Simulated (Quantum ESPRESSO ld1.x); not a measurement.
Question: Species: Cf III. Configuration: [Rn] 5f10 (the NIST ground configuration). All-electron calculation, scalar-relativistic Kohn-Sham, HCTH/120, spin-unpolarised, spherical densities, point nucleus. Program: ld1.x of Quantum ESPRESSO 7.5. Some entries of the table are withheld. Estimate them.

orbital  occ.  eigenvalue (eV)  r(max) (bohr)  <r> (bohr)
1s          2          -135813         0.0072         (1)
2s          2         -26057.8            (2)     0.05190
2p          6         -21099.2          0.038     0.04935
3s          2         -6724.19          0.124      0.1341
3p          6         -5369.20          0.129      0.1400
3d         10         -4317.13          0.105      0.1278
4s          2         -1786.19          0.276      0.2885
4p          6         -1344.97          0.298      0.3138
4d         10         -944.191          0.301      0.3243
4f         14         -533.274          0.256         (3)
5s          2         -418.142          0.562      0.5880
5p          6         -277.561          0.628      0.6662
5d         10         -141.700          0.703      0.7716
6s          2         -71.0896           1.18       1.298
6p          6         -38.6631           1.44       1.639
5f         10         -18.8712          0.865       1.168

Answer: 
(1) 1s <r> (bohr): 0.01237
(2) 2s r(max) (bohr): 0.044
(3) 4f <r> (bohr): 0.3150

Time and hardware: the run behind this needed 2.3 s of wall time on one thread (processor not recorded).
